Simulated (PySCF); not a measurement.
## [Eu(CO)]3+ at several levels of theory

Computed with PySCF 2.14.0 (density fitting, no spin-orbit coupling) at the geometry relaxed with PBE0:

```xyz
3
[Eu(CO)]3+ (singlet in the valence; each metal's 4f electrons, 6 of them, lie in its core potential, out of spins and levels)
Eu    0.0000    0.0000   -0.6000
C     0.0000    0.0000    2.0072
O     0.0000    0.0000    3.1184
```

```json
{"level": "PBE0", "basis": "Eu lcecp-1-SVP with ECP52, C def2-SVP, O def2-SVP", "state": "singlet", "HOMO (eV)": "-28.64", "gap (eV)": "7.37", "charge on Eu1 (e)": "2.66", "population of f-type functions on Eu1 (polarisation alone where 4f lies in the core)": "0.01", "dipole about the centre of mass (D)": "2.19", "largest force component (eV/Å)": "0.00"}
{"level": "PBE0", "basis": "Eu lcecp-1-TZVP with ECP52, C def2-TZVP, O def2-TZVP", "state": "singlet", "HOMO (eV)": "-28.52", "gap (eV)": "7.31", "charge on Eu1 (e)": "2.69", "population of f-type functions on Eu1 (polarisation alone where 4f lies in the core)": "0.01", "dipole about the centre of mass (D)": "2.08", "largest force component (eV/Å)": "0.65"}
```

In the lcecp rows the 4f levels are missing from HOMO and gap, and the state counts the valence alone.

Charges are Mulliken's, which hang on the basis. The relaxation used the grid (50, 194), these runs (75, 302) or, all-electron (x2c bases, spin-free X2C Hamiltonian), (99, 590).

Question: A further run in the first row's basis gives HOMO (eV) -26.88, gap (eV) 4.70, charge on Eu1 (e) 2.61, population of f-type functions on Eu1 (polarisation alone where 4f lies in the core) 0.01, dipole about the centre of mass (D) 1.64, largest force component (eV/Å) 2.46. Which level was it?
A. CAM-B3LYP
B. revPBE

Answer: B. The others give HOMO -30.09 eV (CAM-B3LYP).

In the first row's basis the gap widens with exact exchange: 4.7 eV for revPBE (none); 7.4 eV for PBE0 (a fixed share); 10.0 eV for CAM-B3LYP (rising or full at long range).

An lcecp potential fixes the number of 4f electrons, so in runs with it no electron can move into or out of that shell.

Cost: one of the runs behind this, made with PySCF (3 atoms in its input), needed 1.8 s of wall time on 2 threads of Arm Neoverse V1. The host was shared, so the time is rough.
